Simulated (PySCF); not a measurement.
## Working out the ionisation energy of Md

Md [Rn] 5f13 7s2 (2F) → Md⁺ [Rn] 5f13 7s1 (3F). Calculation: PySCF 2.14, in cc-pVDZ-X2C; scalar relativity by spin-free X2C-1e. Frozen: [Kr] 4d10 4f14. Energies in hartree (1 hartree = 27.21139 eV):

| part | Md (lower) | Md⁺ (upper) |
| --- | --- | --- |
| UHF | -35635.314314 | -35635.118479 |
| MP2 opposite-spin | -0.827046 | -0.797117 |
| MP2 same-spin | -0.522245 | -0.510767 |

Question: What does Hartree-Fock give?

Answer: (-35635.118479) − (-35635.314314) = 0.195835 hartree = 5.329 eV.

Question: What do MP2 and SCS-MP2 (6/5 opposite-spin, 1/3 same-spin) give?

Answer: The opposite-spin parts differ by 0.814 eV and the same-spin parts by 0.312 eV. MP2: 5.329 + (0.814) + (0.312) = 6.455 eV. SCS-MP2: 5.329 + 1.2 × (0.814) + (0.312)/3 = 6.410 eV.

A first-order spin-orbit estimate adds 0.000 eV to MP2 (valence and next inner shell), giving 6.455 eV against 6.58 ± 0.07 eV (semi-empirical (NIST evaluation); NIST Atomic Spectra Database, ionization energies).

A double-zeta basis recovers only part of the correlation energy.

What remains against the reference includes basis incompleteness, the frozen core and correlation beyond second order.
